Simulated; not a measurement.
The numbers below are computed, except where a source is named.
Ac XXVI, 64 electrons, occupied as [Kr] 4d10 4f14 5s2 5p1 6f1 (not the ground configuration).

Code: a radial shooting solver on a logarithmic mesh with Libxc functionals. Model: Dirac Kohn-Sham, PBEsol, spin-unpolarised, spherical densities, point nucleus; open shells are shared between the two j in proportion to 2j + 1.

Energy parts (eV):
| part | energy |
|---|---|
| total | -694160.85 |
| kinetic | 838373.84 |
| electron-nucleus | -1739000.44 |
| Hartree | 217862.10 |
| exchange-correlation | -11396.35 |

Orbitals (lengths in bohr, moments of r in powers of bohr):
| orbital | occ. | eigenvalue (eV) | <r^4> | <r> | small-component weight |
|---|---|---|---|---|---|
| 1s1/2 | 2 | -107529.6 | 2.329e-07 | 0.01432 | 1.18e-01 |
| 2s1/2 | 2 | -20366.95 | 0.00003212 | 0.05940 | 2.77e-02 |
| 2p1/2 | 2 | -19642.29 | 0.00001856 | 0.04831 | 2.78e-02 |
| 2p3/2 | 4 | -16390.04 | 0.00003329 | 0.05813 | 2.38e-02 |
| 3s1/2 | 2 | -5555.232 | 0.001142 | 0.1544 | 9.46e-03 |
| 3p1/2 | 2 | -5227.133 | 0.0009747 | 0.1453 | 9.41e-03 |
| 3p3/2 | 4 | -4482.648 | 0.001493 | 0.1630 | 8.24e-03 |
| 3d3/2 | 4 | -3958.795 | 0.0009513 | 0.1408 | 8.13e-03 |
| 3d5/2 | 6 | -3804.889 | 0.001077 | 0.1460 | 7.83e-03 |
| 4s1/2 | 2 | -1843.935 | 0.02308 | 0.3354 | 3.42e-03 |
| 4p1/2 | 2 | -1697.376 | 0.02359 | 0.3341 | 3.32e-03 |
| 4p3/2 | 4 | -1503.457 | 0.03445 | 0.3686 | 2.88e-03 |
| 4d3/2 | 4 | -1268.322 | 0.03598 | 0.3652 | 2.69e-03 |
| 4d5/2 | 6 | -1231.851 | 0.03989 | 0.3755 | 2.58e-03 |
| 4f5/2 | 6 | -923.2739 | 0.04062 | 0.3630 | 2.26e-03 |
| 4f7/2 | 8 | -913.7861 | 0.04255 | 0.3678 | 2.22e-03 |
| 5s1/2 | 2 | -828.7952 | 0.3181 | 0.6592 | 1.28e-03 |
| 5p1/2 | 0.333333 | -768.1980 | 0.3571 | 0.6760 | 1.22e-03 |
| 5p3/2 | 0.666667 | -710.6272 | 0.4780 | 0.7283 | 1.11e-03 |
| 6f5/2 | 0.428571 | -316.8644 | 7.088 | 1.422 | 4.55e-04 |
| 6f7/2 | 0.571429 | -315.5528 | 7.217 | 1.428 | 4.53e-04 |

The highest occupied level is 6f7/2 at -315.55 eV. Summed over all electrons, <r^2> = 9.219 bohr^2, which gives a Langevin (diamagnetic) susceptibility term of -7.3 x 10^-6 cm^3/mol.

Run time: the run behind this took 0.23 s on one thread (processor not recorded).
